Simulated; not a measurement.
C3H3CuN4⁻, relaxed as a doublet with UKS r2SCAN-D4/def2-SVPD, starting from the GFN2-xTB (ALPB water) geometry. Force threshold 0.02 eV/Å.

The relaxation made no stability test and no search for a lower SCF solution. No other spin state of charge -1 was run.

Start:

```xyz
11

Cu   -0.323    0.111   -0.650
C    -1.236    1.389    0.371
N    -1.826    2.196    0.953
C    -1.114    0.426   -2.311
N    -1.602    0.623   -3.336
C     0.846   -1.276   -1.124
N     1.548   -2.128   -1.468
N     0.812   -0.298    1.664
H     0.141   -0.170    2.411
H     1.567    0.364    1.784
H     1.187   -1.238    1.707
```

```
step  energy (eV)  largest force component (eV/Å)  SCF passes
   1  -53743.7292                           2.233          27
   2  -53743.9081                           0.991          27
   3  -53744.0117                           0.498          31
   4  -53744.0246                           0.206          27
   5  -53744.0325                           0.096          26
   6  -53744.0382                           0.341          33
   7  -53744.0484                           0.222          31
   8  -53744.0603                           0.788          32
   9  -53744.0730                           1.095          32
  10  -53744.0875                           0.918          26
  11  -53744.0992                           0.605          31
  12  -53744.1068                           0.619          30
  13  -53744.1117                           0.054          29
  14  -53744.1123                           0.028          26
  15  -53744.1124                           0.013          27
```

Force components are those of the run's own axes.

End:

```tsv
atom	x (Å)	y (Å)	z (Å)
Cu1	-0.073	0.251	-0.550
C2	-0.753	1.849	0.359
N3	-1.102	2.717	1.065
C4	-1.327	0.102	-2.034
N5	-2.099	-0.016	-2.906
C6	1.396	-0.879	-1.183
N7	2.298	-1.602	-1.376
N8	0.344	-0.530	1.419
H9	-0.422	-0.356	2.066
H10	1.158	-0.016	1.748
H11	0.581	-1.519	1.392
```

Bonds formed: Cu1–N8 (atoms count from 1).

No frequencies were taken in this run, so the end may be a saddle point.

Run time 2.1 min (4 threads of Arm Neoverse V2 on a shared host).
